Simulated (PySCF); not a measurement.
**[Tm(Cp)]2+ at several levels of theory**

Computed with PySCF 2.14.0 (density fitting, no spin-orbit coupling) at the geometry relaxed with PBE0:

```xyz
11
[Tm(Cp)]2+ (singlet in the valence; each metal's 4f electrons, 12 of them, lie in its core potential, out of spins and levels)
Tm    0.0000    0.0000   -0.5448
C     1.2115    0.0000    1.5998
C     0.3744    1.1522    1.5998
C    -0.9801    0.7121    1.5998
C    -0.9801   -0.7121    1.5998
C     0.3744   -1.1522    1.5998
H     2.3063    0.0000    1.6418
H     0.7127    2.1935    1.6418
H    -1.8659    1.3556    1.6418
H    -1.8659   -1.3556    1.6418
H     0.7127   -2.1935    1.6418
```

```json
{"level": "PBE0", "basis": "Tm lcecp-1-SVP with ECP58, C def2-SVP, H def2-SVP", "state": "singlet", "HOMO (eV)": "-17.28", "gap (eV)": "4.87", "charge on Tm1 (e)": "1.47", "population of f-type functions on Tm1 (polarisation alone where 4f lies in the core)": "0.02", "dipole about the centre of mass (D)": "2.45", "largest force component (eV/Å)": "0.00"}
{"level": "B3LYP", "basis": "the same", "state": "singlet", "HOMO (eV)": "-17.01", "gap (eV)": "4.23", "charge on Tm1 (e)": "1.39", "population of f-type functions on Tm1 (polarisation alone where 4f lies in the core)": "0.02", "dipole about the centre of mass (D)": "2.31", "largest force component (eV/Å)": "0.52"}
```

In the lcecp rows the 4f levels are missing from HOMO and gap, and the state counts the valence alone.

Charges are Mulliken's, which hang on the basis. The relaxation used the grid (50, 194), these runs (75, 302) or, all-electron (x2c bases, spin-free X2C Hamiltonian), (99, 590).

Q: What does revPBE with Tm lcecp-1-SVP with ECP58, C def2-SVP, H def2-SVP give here?

A: state singlet, HOMO (eV) -16.27, gap (eV) 3.10, charge on Tm1 (e) 1.38, population of f-type functions on Tm1 (polarisation alone where 4f lies in the core) 0.02, dipole about the centre of mass (D) 2.00, largest force component (eV/Å) 0.53. Time: 17 s on 2 threads of Intel(R) Xeon(R) Platinum 8259CL CPU @ 2.50GHz (Skylake/Cascade Lake), with other jobs on the host, from an already converged density.

In the first row's basis the gap widens with exact exchange: 3.1 eV for revPBE (none); 4.2 to 4.9 eV for B3LYP, PBE0 (a fixed share).

An lcecp potential fixes the number of 4f electrons, so in runs with it no electron can move into or out of that shell.
